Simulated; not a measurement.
Species: Nb2+. Configuration: [Kr] 4d3. Method: Dirac Kohn-Sham, LDA (Slater exchange, Perdew-Wang correlation), spin-unpolarised, spherical densities, finite nucleus; open shells fill j = l - 1/2 first; Fermi nuclear charge, rms radius 4.324 fm; computed with a radial shooting solver on a logarithmic mesh with Libxc functionals.

Normalised radial functions P(r) = r R(r) (large component), r in bohr:

r,3d5/2,4s1/2,5s1/2
0.001876,0.0000,0.0568,0.0214
0.002502,0.0000,0.0728,0.0275
0.00331,0.0001,0.0918,0.0346
0.004415,0.0001,0.1151,0.0434
0.005889,0.0003,0.1417,0.0534
0.007791,0.0007,0.1696,0.0639
0.01039,0.0015,0.1972,0.0744
0.01375,0.0033,0.2177,0.0821
0.01834,0.0074,0.2235,0.0843
0.02426,0.0157,0.2028,0.0764
0.03236,0.0335,0.1411,0.0531
0.04282,0.0679,0.0333,0.0124
0.05711,0.1345,-0.1204,-0.0456
0.07617,0.2530,-0.2807,-0.1060
0.1008,0.4391,-0.3718,-0.1399
0.1344,0.7138,-0.3079,-0.1149
0.1779,1.0391,-0.0496,-0.0162
0.2372,1.3540,0.3297,0.1268
0.3139,1.5208,0.5737,0.2142
0.4186,1.4452,0.4385,0.1510
0.5539,1.1347,-0.0936,-0.0623
0.7388,0.6990,-0.7450,-0.2932
0.9854,0.3214,-1.0737,-0.3251
1.304,0.1064,-0.9296,-0.0782
1.739,0.0217,-0.5303,0.3276
2.301,0.0026,-0.2035,0.6227
3.069,0.0001,-0.0462,0.6458
4.06,0.0000,-0.0060,0.4333
5.416,0.0000,-0.0003,0.1795
7.165,0.0000,0.0000,0.0442
9.557,0.0000,0.0000,0.0052

3d5/2: eigenvalue -212.95 eV, 0 radial nodes, <r> = 0.435 bohr, 90 % of the charge inside 0.697 bohr. 4s1/2: eigenvalue -75.887 eV, 3 radial nodes at r = 0.0458, 0.185, 0.532 bohr, <r> = 1.15 bohr, 90 % of the charge inside 1.68 bohr. 5s1/2 (empty): eigenvalue -17.160 eV, 4 radial nodes at r = 0.0458, 0.184, 0.516, 1.38 bohr, <r> = 3.02 bohr, 90 % of the charge inside 4.34 bohr.

Time and hardware: the run behind this took 0.25 s (wall time) on one thread (processor not recorded).
